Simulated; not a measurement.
Es XXXIX, configuration [Kr] 4d10 4f14 5s1.

Method: Dirac Kohn-Sham, LDA (Slater exchange, Perdew-Wang correlation), spin-unpolarised, spherical densities, point nucleus; computed with a radial shooting solver on a logarithmic mesh with Libxc functionals.

Energy parts (eV):
| part | energy |
|---|---|
| total | -905053.95 |
| kinetic | 1168667.76 |
| electron-nucleus | -2309803.84 |
| Hartree | 249184.50 |
| exchange-correlation | -13102.36 |

Orbitals (lengths in bohr, moments of r in powers of bohr; <r^-3> diverges for s and p1/2):
orbital  occ.  eigenvalue (eV)  <r^-3>  small-component weight
1s1/2       2        -140194.4       -                1.52e-01
2s1/2       2        -27985.94       -                3.64e-02
2p1/2       2        -27088.93       -                3.65e-02
2p3/2       4        -21530.86   46310                2.99e-02
3s1/2       2        -8152.963       -                1.27e-02
3p1/2       2        -7747.870       -                1.26e-02
3p3/2       4        -6436.637   11920                1.06e-02
3d3/2       4        -5819.427    2143                1.05e-02
3d5/2       6        -5564.988    1574                1.01e-02
4s1/2       2        -3041.372       -                4.84e-03
4p1/2       2        -2854.984       -                4.74e-03
4p3/2       4        -2489.765    3396                4.00e-03
4d3/2       4        -2200.788   588.2                3.80e-03
4d5/2       6        -2134.240   420.8                3.63e-03
4f5/2       6        -1755.560   111.2                3.31e-03
4f7/2       8        -1736.508   103.2                3.24e-03
5s1/2       1        -1519.338       -                2.06e-03

The highest occupied level is 5s1/2 at -1519.3 eV. Summed over all electrons, <r^2> = 4.025 bohr^2, which gives a Langevin (diamagnetic) susceptibility term of -3.19 x 10^-6 cm^3/mol. The density falls to 0.001 e/bohr^3 at r = 1.11 bohr.

The calculation behind this needed 0.14 s (wall time) on one thread (processor not recorded).
